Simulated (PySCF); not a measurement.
The vertical singlet excitations below were computed for one of the candidates. Level of theory: PySCF, TDDFT PBE0/def2-SVPD, vertical, gas phase, core orbitals frozen in the response. Geometries: GFN2-xTB, one conformer each.

```tsv
state	λ (nm)	f
S1	245.5	0.197
S2	206.0	0.053
S3	196.8	0.057
S4	186.1	0.151
S5	175.5	0.019
S6	172.6	0.011
```

Orbital energies (eV): HOMO-3 -11.05, HOMO-2 -9.75, HOMO-1 -9.20, HOMO -7.52, LUMO -1.92, LUMO+1 -0.10, LUMO+2 0.56.

Question: Which structure fits?
A. `C=C(/C(Cl)=C\F)C(F)(F)F`
B. `C=C(F)C(F)(F)C(F)(F)F`
C. `F[C@]1(Cl)CC12C=CC=C2`

Answer: A. Its S1 lies at 5.05 eV; the nearest of the others has S1 at 4.59 eV. S1 is HOMO→LUMO (87%). Löwdin shares by element: HOMO carbon 58% or more, chlorine 17% (atoms not listed hold the other 24%); LUMO carbon 77% or more (atoms not listed hold the other 23%). At the same level the other candidates give, for their lowest levels:
- `F[C@]1(Cl)CC12C=CC=C2`: 270 nm (f 0.040); 215 nm (f 0.110); 207 nm (f 0.011); 194 nm (f 0.032); 193 nm (f 0.041); T1 2.83 eV; HOMO -6.65, LUMO -1.25 eV
- `C=C(F)C(F)(F)C(F)(F)F`: 168 nm (f 0.358); 155 nm (f 0.004); 154 nm (f 0.001); 151 nm (f 0.047); 135 nm (f 0.002); T1 4.31 eV; HOMO -8.76, LUMO -1.08 eV

The values belong to the conformer `[CH2:1]=[C:2](/[C:3]([Cl:4])=[CH:5]\[F:6])[C:7]([F:8])([F:9])[F:10]`: C1–C2–C3–Cl4 22°, C1–C2–C7–F8 -138°.
Triplets come from the Tamm–Dancoff approximation.

Time and hardware: 3 timed runs behind this (TDDFT PBE0/def2-SVPD; inputs of 12 to 15 atoms) took 49 to 72 s of wall time each, on one thread of Intel Xeon at 2.7 GHz (where recorded). Some hosts were shared with other jobs, which can slow a run.
